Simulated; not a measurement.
C3H5FSn can be A, `C[C]1=[C](F)[SnH2]1`, or B, `FC1=[CH][SnH2][CH2]1`.

Program: an electronic-structure code. Geometries: PBE0-D4/def2-TZVP. ΔE: electronic, gas phase. CCSD(T)/CBS is the MP2 limit (def2-TZVPP, def2-QZVPP) plus CCSD(T) − MP2 in def2-TZVPP, frozen cores. DFT in def2-TZVPP. B3LYP here is the variant with VWN-RPA as its local correlation; programs differ in this. def2 core potentials past Kr. For Sn outer-core shells are correlated without core-valence functions, which leaves a few kJ/mol of doubt a bond.

Question: Which is lower in electronic energy at CCSD(T)/CBS, and by how much? (An estimate is asked.)

Answer: the program gave: B, by 121.1 kJ/mol.

Question: Give E(B) − E(A) in kJ/mol with B2PLYP, CCSD(T)/def2-TZVPP, B3LYP-D4, ωB97M-V, B3LYP, r2SCAN-D4, PBE0-D4. (An estimate is asked.)

Answer: The calculation gave: B2PLYP -112.6, CCSD(T)/def2-TZVPP -119.2, B3LYP-D4 -110.9, ωB97M-V -122.4, B3LYP -108.7, r2SCAN-D4 -113.2, PBE0-D4 -116.5. None reverses the order clearly.

Largest T1 diagnostic: 0.015.

From PBE to PBE0 (25 % exact exchange), in def2-TZVPP and without D4, E(B) − E(A) moves by −11.6 kJ/mol. In def2-TZVPP, CCSD(T) changes the Hartree–Fock value by +10.9 kJ/mol (the triples alone add +4.2 kJ/mol) and MP2 changes it by +10.3 kJ/mol.

Wall-clock times of runs on species here (10 atoms): PBE0-D4/def2-TZVPP single point (2 runs), 2.7 to 3.2 s each; CCSD(T)/def2-TZVPP single point (2 runs), 3.2 to 4 min each. They ran on 4 threads of Arm Neoverse V1 or Arm Neoverse V2. The hosts were shared with other jobs. The program was a development build.
